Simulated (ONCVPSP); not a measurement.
# Debugging a pseudopotential input (Np, ONCVPSP 4.0.1)

Command:

```bash
oncvpsp.x < Np.dat > Np.out
```

Input:

```
# ATOM AND REFERENCE CONFIGURATION
# atsym  z   nc   nv     iexc    psfile
  Np 93.00   13    4        4      upf
#
#   n    l    f
    1    0    2.00
    2    0    2.00
    2    1    6.00
    3    0    2.00
    3    1    6.00
    3    2   10.00
    4    0    2.00
    4    1    6.00
    4    2   10.00
    4    3   14.00
    5    0    2.00
    5    1    6.00
    5    2   10.00
    5    3    4.00
    6    0    2.00
    6    1    6.00
    6    2    1.00
#
# PSEUDOPOTENTIAL AND OPTIMIZATION
# lmax
    3
#
#   l,   rc,      ep,       ncon, nbas, qcut
    0    2.55    0.00    3    7    4.90
    1    2.75    0.00    5    8    6.20
    2    4.00    0.00    3    8    4.00
    3    0.30    0.00    4    9    8.30
#
# LOCAL POTENTIAL
# lloc, lpopt,  rc(5),   dvloc0
    4    5    1.30    0.00
#
# VANDERBILT-KLEINMAN-BYLANDER PROJECTORs
# l, nproj, debl
    0    2    3.20
    1    2    1.50
    2    2    1.30
    3    1    2.40
#
# MODEL CORE CHARGE
# icmod, fcfact, rcfact
    2    0.60    0.85
#
# LOG DERIVATIVE ANALYSIS
# epsh1, epsh2, depsh
   -4.00    5.00    0.02
#
# OUTPUT GRID
# rlmax, drl
    6.00    0.01
#
# TEST CONFIGURATIONS
# ncnf
    4
# nvcnf
#   n    l    f
    5
    5    3    4.00
    6    0    2.00
    6    1    6.00
    6    2    1.00
    7    0    2.00
#
    5
    5    3    4.00
    6    0    2.00
    6    1    6.00
    6    2    1.00
    7    0    1.00
#
    4
    5    3    4.00
    6    0    2.00
    6    1    6.00
    6    2    0.00
#
    5
    5    3    3.00
    6    0    2.00
    6    1    6.00
    6    2    2.00
    7    0    2.00
#
```

This is an input that runs to its end, with one change: rc of l = 3 set to 0.30 bohr. The unchanged file is no sound one. Note: ghosts flagged at negative energy: s at -101.4 eV, d at -1752.8 eV; GHOST(+) flagged for p at 16.4 eV. A true bound ghost makes a file unfit for plane-wave use.

**Question.** How does the run end?

**Answer.** The program refuses the input: "test_data: rc < rc(lloc) for l = 3. Not allowed.".

```
ONCVPSP  (Optimized Norm-Conservinng Vanderbilt PSeudopotential)
scalar-relativistic version 4.0.1

test_data: rc < rc(lloc) for l = 3.  Not allowed.
ERROR: test_data found   1 ERROR; stopping
```
